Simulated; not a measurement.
C₆H₄Cl₃F₃Ti⁺, that is Ti(C5H4CF3)Cl3 with one electron fewer. Total charge 1; doublet. Geometry PBE-D4/def2-SVP, that of the neutral singlet; atoms count from 1.

```xyz
17

Ti   -0.823    0.069    1.283
C     0.626    0.216   -0.584
C     1.737    1.226   -0.658
F     2.427    1.290    0.502
F     2.618    0.886   -1.631
F     1.268    2.457   -0.945
C     0.746   -1.108   -0.067
C    -0.518   -1.741   -0.219
C    -1.408   -0.817   -0.851
C    -0.702    0.390   -1.085
H     1.638   -1.532    0.406
H    -0.781   -2.744    0.138
H    -2.468   -0.993   -1.066
H    -1.101    1.315   -1.515
Cl   -1.034    2.263    1.409
Cl    0.552   -0.449    2.932
Cl   -2.776   -0.728    1.951
```

Single mean-field runs in def2-TZVP are fitted with def2-universal-jkfit.

Estimate the Mulliken populations from the PBE0/def2-TZVP orbitals of the program.


| atom | charge (e) | spin (α − β) | d electrons |
| --- | --- | --- | --- |
| Ti1 | 0.55 | -0.08 | 2.41 |
| C2 | 0.00 | -0.07 | – |
| C3 | 0.45 | 0.00 | – |
| F4 | -0.13 | 0.00 | – |
| F5 | -0.12 | 0.00 | – |
| F6 | -0.13 | 0.00 | – |
| C7 | -0.11 | 0.30 | – |
| C8 | -0.03 | -0.01 | – |
| C9 | -0.05 | 0.15 | – |
| C10 | -0.03 | 0.25 | – |
| H11 | 0.24 | -0.01 | – |
| H12 | 0.22 | 0.00 | – |
| H13 | 0.23 | -0.01 | – |
| H14 | 0.24 | -0.01 | – |
| Cl15 | -0.11 | 0.12 | – |
| Cl16 | -0.06 | 0.28 | – |
| Cl17 | -0.13 | 0.07 | – |
Mulliken values depend strongly on the basis.

Where does the spin sit?

Summed by element: Ti -0.08, C 0.62, F 0.00, H -0.02, Cl 0.48, of 1 unpaired in all. Largest on single atoms: C7 0.30, Cl16 0.28, C10 0.25.

And the Mayer bond orders between heavy atoms (over 0.3)?

Ti1–C2 0.34 (2.37 Å); Ti1–C8 0.32 (2.37 Å); Ti1–C9 0.31 (2.38 Å); Ti1–Cl15 1.28 (2.21 Å); Ti1–Cl16 1.24 (2.21 Å); Ti1–Cl17 1.30 (2.21 Å); C2–C3 1.03 (1.50 Å); C2–C7 1.12 (1.43 Å); C2–C10 1.22 (1.43 Å); C3–F4 1.14 (1.35 Å); C3–F5 1.17 (1.36 Å); C3–F6 1.15 (1.35 Å); C7–C8 1.15 (1.42 Å); C8–C9 1.30 (1.43 Å); C9–C10 1.12 (1.42 Å).
